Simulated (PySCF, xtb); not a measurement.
Ga2(mu-NH2)2(Cl)4 (Cl₄Ga₂H₄N₂), SMILES [Cl][Ga]([NH2])[Cl].[Cl][Ga]([Cl])[NH2] (of the two monomers; the molecule is their bridged dimer), neutral, multiplicity 1. One conformer was computed; it need not be the lowest.

Harmonic wavenumbers (cm⁻¹) from GFN2-xTB in xtb at its own minimum, in rising order: 26, 52, 78, 95, 108, 108, 109, 135, 153, 164, 316, 339, 356, 359, 390, 412, 420, 420, 432, 493, 678, 688, 804, 828, 1434, 1435, 3275, 3276, 3278, 3283.

Task: What does B3LYP-D3(BJ)/def2-SVP (PySCF) give at its own minimum? (The exact figures need the calculation; the answer reports its results.)

Result: 27, 57, 74, 90, 117, 118, 129, 167, 190, 220, 379, 402, 430, 438, 440, 470, 513, 578, 582, 670, 819, 856, 876, 894, 1534, 1545, 3490, 3491, 3570, 3570. Paired by order, the mean absolute difference is 94 cm⁻¹ and the zero-point energies are 34.2 and 38.2 kcal/mol.
